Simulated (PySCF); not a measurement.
Compound: C₇H₁₀OSi.
SMILES with atom numbers: `[CH2:1]=[CH:2][CH2:3][C:4]1=[CH:5][C:6](=[O:7])[SiH2:8][CH2:9]1`

Geometry (GFN2-xTB, Å), atoms numbered from 1 in this order:
```xyz
19
C7H10OSi angstrom
C      3.0352    0.2912   -0.5715
C      2.0634    0.6089    0.2619
C      1.1761   -0.3891    0.9493
C     -0.2449   -0.2026    0.5077
C     -1.2124    0.2771    1.2989
C     -2.5467    0.4231    0.7167
O     -3.5174    0.8398    1.3160
Si    -2.4371   -0.1525   -1.1207
C     -0.5810   -0.5504   -0.9123
H      3.6464    1.0393   -1.0467
H      3.2690   -0.7343   -0.8084
H      1.8418    1.6445    0.4840
H      1.2475   -0.2508    2.0312
H      1.5074   -1.3999    0.6990
H     -1.0531    0.5513    2.3315
H     -3.2453   -1.3364   -1.4021
H     -2.6865    0.9302   -2.0692
H      0.0666    0.0195   -1.5814
H     -0.3388   -1.5996   -1.0917
```

Definitions: NICS(0) = −σiso at the ring centroid; NICS(1) = −σiso and NICS(1)zz = −σzz at ±1 Å along the ring normal z. Level: GIAO PBE0/pcSseg-1 (PySCF, non-relativistic, gas phase) on the GFN2-xTB geometry, one conformer.

Ring bond lengths (Å), with Mayer bond orders in brackets: C4–C5 1.339 (1.69), C5–C6 1.463 (1.02), C6–Si8 1.929 (0.85), Si8–C9 1.910 (0.88), C9–C4 1.500 (1.04).

Problem. What do the NICS probes read (ppm)?

Solution. 
```csv
ring,type,NICS(0),"NICS(1), two faces","NICS(1)zz, two faces",rms pucker (Å),"centre to ring atoms, mean (Å)"
C4–C5–C6–Si8–C9,"5-membered ring with Si; formal bonds 1 double, 4 single",2.9,-2.3 / -1.9,-1.8 / -1.7,0.00,1.38
```

Problem. What can be read from them?

Solution. 
- C4–C5–C6–Si8–C9: mean NICS(1)zz -1.7 ppm, near zero. Si8, C9 have four or more neighbours, so the value isn't read as a sign of a π ring current. NICS(0) lies 5 ppm above the mean NICS(1).

Problem. List the ring angles and the Hirshfeld charges of the ring atoms.

Solution. 
- C4–C5–C6–Si8–C9: C4 118.7° (+0.047 e), C5 117.4° (-0.077 e), C6 107.3° (+0.055 e), Si8 90.8° (+0.337 e), C9 105.8° (-0.166 e); sum 540.0° against 540° for a flat convex ring.

Problem. What are the shieldings of the ring atoms and their hydrogens in the same run (means over atoms taken as equivalent)?

Solution. 
```tsv
atoms	environment	σ isotropic (ppm)	principal values of the symmetric part, first atom (ppm)
C4	fully substituted alkene carbon	2.6	-119.3, -23.4, 150.6
C5	alkene CH carbon	39.1	-46.7, 46.3, 117.8
C6	carbonyl carbon	-48.8	-128.2, -83.6, 65.3
Si8	SiH2 silicon	422.0	380.7, 401.7, 483.4
C9	sp3 carbon bound to silicon	171.6	153.6, 167.8, 193.5
H15	vinylic hydrogen	25.29	22.2, 25.0, 28.6
H16 (×2)	Si–H hydrogen	27.64	24.1, 25.5, 33.2
H18 (×2)	methylene hydrogen	29.86	23.9, 30.0, 34.6
```

Time and hardware: the PBE0/pcSseg-1 NMR shielding run behind this (19 atoms in its input) took 35 s (wall time) on one thread of Intel Xeon 6975P-C, with a peak memory of 0.92 GiB. The host was shared with other jobs.
